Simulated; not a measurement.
Task: These are the eigenvalues of the occupied orbitals of an atom or ion with whole-number occupations (hartree). Method: scalar-relativistic Kohn-Sham, SCAN, spin-polarised, spherical densities, finite nucleus; meta-GGA in the generalised Kohn-Sham scheme; Fermi nuclear charge, rms radius of each element as measured or else 0.836 A^(1/3) + 0.57 fm; computed with a radial shooting solver on a logarithmic mesh with Libxc functionals.

1s up: -4756.585
1s down: -4756.582
2s up: -923.4149
2s down: -923.3816
2p up: -759.4421
2p down: -759.4073
3s up: -253.0615
3s down: -253.0455
3p up: -207.8165
3p down: -207.7960
3d up: -170.9831
3d down: -170.9485
4s up: -81.95970
4s down: -81.90317
4p up: -67.08054
4p down: -67.02923
4d up: -52.94843
4d down: -52.88502
4f up: -38.40521
4f down: -38.33700
5s up: -33.85143
5s down: -33.55572
5p up: -28.79902
5p down: -28.47843
5d up: -23.51281

Which element is it, and in what charge state? The configuration may be excited. Open shells, if any, are filled with parallel spins first.

Result: Z = 96, curium, charge +24: Cm24+ in [Xe] 4f14 5d4. The list shows which subshells hold electrons but not how many an open one holds; the 1s level, -4756.6 hartree, gives Z - s = 97.5 by -(Z - s)^2/2, which with screening and relativity narrows Z to a few neighbours, and the depths of the outer levels then fix element, charge and occupations together.

Cost: the run behind this took 0.26 s of wall time on one thread (processor not recorded).
